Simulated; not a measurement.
Wavefunction ladder for C$_{9}$H$_{15}$ClHfO (`CC[C@@]12[C@H]3[C@H]4[C@H]5[C@@H]1[Hf]4532([CH3])([Cl])[O]C`)

```csv
atom,x (Å),y (Å),z (Å)
C1,0.074,2.446,0.389
C2,-0.864,1.815,-0.628
C3,-0.368,0.539,-1.236
C4,-1.171,-0.562,-1.618
C5,-0.347,-1.537,-2.225
C6,0.973,-1.054,-2.205
C7,0.964,0.219,-1.590
Hf8,0.301,-1.428,0.202
C9,2.306,-0.846,0.990
Cl10,0.356,-3.811,0.245
O11,-0.845,-0.849,1.614
C12,-1.841,-0.303,2.408
H13,-0.343,3.380,0.770
H14,0.244,1.780,1.238
H15,1.046,2.677,-0.053
H16,-1.050,2.529,-1.438
H17,-1.838,1.629,-0.167
H18,-2.240,-0.636,-1.470
H19,-0.668,-2.498,-2.599
H20,1.848,-1.579,-2.561
H21,1.831,0.840,-1.424
H22,3.127,-1.145,0.329
H23,2.418,0.224,1.191
H24,2.442,-1.374,1.943
H25,-1.422,0.448,3.086
H26,-2.614,0.179,1.798
H27,-2.318,-1.082,3.011
```

The species carries charge 0 and has multiplicity 1. Correlated methods include outer-core shells of Hf, which these sets cover unevenly. Hf takes the def2 core potential. Geometry: relaxed with PBE0-D4/def2-TZVP. It is one conformer, not always the lowest. Frozen core, restricted reference, the Gaussian-basis code of the program.

```
     basis     HF (Eh)  MP2 corr.
  def2-SVP  -931.09466   -1.81228
def2-TZVPP  -931.73988   -2.28926
def2-QZVPP  -931.77179   -2.46722
```

Task: Estimate the CCSD correlation energy and the (T) correction in each basis where they were run (hartree).

Result: 
```
     basis  CCSD corr.       (T)
  def2-SVP    -1.89764  -0.07054
def2-TZVPP    -2.34905  -0.11099
```

Wall-clock times of runs on this molecule (27 atoms): PBE0-D4/def2-TZVPP single point, 2.2 s on one NVIDIA H100 GPU, with 11 threads; PBE0-D4/def2-SVP single point, 3.4 s on 11 threads; MP2/def2-QZVPP single point, 7 s on one NVIDIA H100 GPU, with 11 threads; PBE0-D4/def2-TZVP relaxation, 64 s on one NVIDIA H100 GPU, with 11 threads. The processor was AMD EPYC 7R13. The hosts were shared with other jobs. The program was a development build.
